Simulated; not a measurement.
Reaction (isomerisation): `F[C@H]1[SiH2][C@@H]1F` → `C=C[SiH](F)F`

Calculated with an electronic-structure code (gas phase, PBE0-D4/def2-TZVP geometries, no zero-point term in ΔE). CBS: MP2 limit from def2 TZ/QZ plus the TZ coupled-cluster correction, frozen cores. DFT in def2-TZVPP. One conformer a species, not always the lowest.

`F[C@H]1[SiH2][C@@H]1F`:

Z-matrix (Å, degrees):
```
C
Si 1 1.877
C 1 1.494 2 66.6
F 1 1.367 2 130.3 3 109.4
H 1 1.092 2 109.9 3 -106.4
H 2 1.477 1 115.2 3 112.7
H 2 1.477 1 123.1 3 -94.9
F 3 1.367 1 119.3 2 -124.4
H 3 1.092 1 112.3 2 102.9
```

`C=C[SiH](F)F`:

Z-matrix (Å, degrees):
```
Si
C 1 1.838
F 1 1.589 2 110.2
F 1 1.590 2 108.6 3 -117.6
H 1 1.476 2 115.1 3 121.1
C 2 1.331 1 122.2 3 122.3
H 2 1.089 1 119.1 3 -58.4
H 6 1.086 2 121.7 1 -0.8
H 6 1.086 2 122.1 1 179.5
```

| species | LC-ωPBE energy (Eh) |
| --- | --- |
| `F[C@H]1[SiH2][C@@H]1F` | -567.59992 |
| `C=C[SiH](F)F` | -567.78886 |

Question: Work out ΔE.

Answer: ΔE = (-567.78886) − (-567.59992) = -0.18894 Eh = -496.1 kJ/mol. CCSD(T)/CBS gives -542.4 kJ/mol.

Largest T1 diagnostic among the species: 0.013.

In def2-TZVPP, CCSD(T) changes the Hartree–Fock value by +37.6 kJ/mol (the triples alone add +5.7 kJ/mol) and MP2 changes it by +24.7 kJ/mol. From BLYP to BHLYP (50 % exact exchange), in def2-TZVPP and without D4, ΔE moves by −33.8 kJ/mol. At CCSD(T), def2-SVP lies +48.0 kJ/mol from the extrapolated value and def2-TZVPP +5.7 kJ/mol.

Wall times of runs on species here (9 atoms): LC-wPBE/def2-TZVPP single point, 3.6 s; CCSD(T)/def2-SVP single point (2 runs), 6.5 to 7.5 s each; PBE0-D4/def2-TZVP relaxation (2 runs), 29 to 66 s each; CCSD(T)/def2-TZVPP single point (2 runs), 3.4 to 3.7 min each. They ran on 2 threads of Arm Neoverse V1 (where recorded). Some hosts were shared, and the program was a development build.
